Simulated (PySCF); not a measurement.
**Spin–spin coupling constants**

Cartesian coordinates in Å; atom numbers follow the order of the lines, from 1:
```xyz
14

Cu    0.0035    0.0020   -1.5241
C     0.0090   -0.0141    0.3957
N    -0.1357   -1.0628    1.2387
C    -0.0918   -0.6960    2.5665
C     0.0910    0.6504    2.5729
N     0.1473    1.0276    1.2485
H    -0.2630   -2.0074    0.9000
H    -0.1899   -1.4033    3.3847
H     0.1824    1.3511    3.3976
H     0.2775    1.9747    0.9183
C    -0.0097    0.0286   -3.4503
H    -1.0364   -0.0015   -3.8599
H     0.5299   -0.8323   -3.8865
H     0.4665    0.9392   -3.8587
```

Indirect spin–spin couplings were computed at PBE/pcJ-1 (pcSseg-1 on Cu) (spin–dipole term only in couplings to heteroatoms) (PySCF) on a PBE0-D3(BJ)/def2-SVP structure, for the isolated molecule, without vibrational or relativistic corrections. Couplings are averaged over pairs made equivalent by symmetry, fast rotation or ring inversion, so a value needn't be that of the named pair in this geometry, while other rotamers aren't included; one pair stands for each set, and the list holds those of at least 0.8 Hz over up to four bonds.

Isotopes: 13C, 1H, 15N.

| pair | bonds | J (Hz) |
| --- | --- | --- |
| N3, C4 | 1 | -7.6 |
| N3, H7 | 1 | ? |
| C4, C5 | 1 | 77.4 |
| C4, H8 | 1 | ? |
| C11, H12 | 1 | 113.5 |
| C2, C4 | 2 | ? |
| C2, H7 | 2 | 14.1 |
| C2, C11 | 2 | 24.5 |
| N3, C5 | 2 | ? |
| N3, N6 | 2 | ? |
| N3, H8 | 2 | -3.6 |
| C4, H7 | 2 | 7.4 |
| C4, H9 | 2 | 13.0 |
| H12, H13 | 2 | ? |
| C2, H8 | 3 | 2.6 |
| C2, H12 | 3 | -1.4 |
| N3, H9 | 3 | -5.1 |
| N3, H10 | 3 | ? |
| C4, H10 | 3 | ? |
| H7, H8 | 3 | 2.6 |
| H8, H9 | 3 | 2.2 |
| C4, C11 | 4 | 0.8 |
| H7, H9 | 4 | 1.7 |
| H7, H10 | 4 | 2.1 |

Estimate the withheld couplings, with signs.

Results:


- 1J(N3,H7) = -98.8 Hz (bond length 1.011 Å)
- 1J(C4,H8) = 188.6 Hz (bond length 1.086 Å)
- 2J(C2,C4) = -2.6 Hz (angle at N3 113°)
- 2J(N3,C5) = -5.1 Hz (angle at C4 106°)
- 2J(N3,N6) = 1.1 Hz (angle at C2 102°)
- 2J(H12,H13) = -11.8 Hz
- 3J(N3,H10) = -7.6 Hz (dihedral angle 180°)
- 3J(C4,H10) = 5.9 Hz (dihedral angle 180°)

Timing: the PBE/pcJ-1 Cu:pcSseg-1 indirect spin-spin coupling run behind this (14 atoms in its input) took 67 s of wall time on one thread of Arm Neoverse V1, with a peak memory of 1.4 GiB. The host was shared with other jobs, which can slow a run.
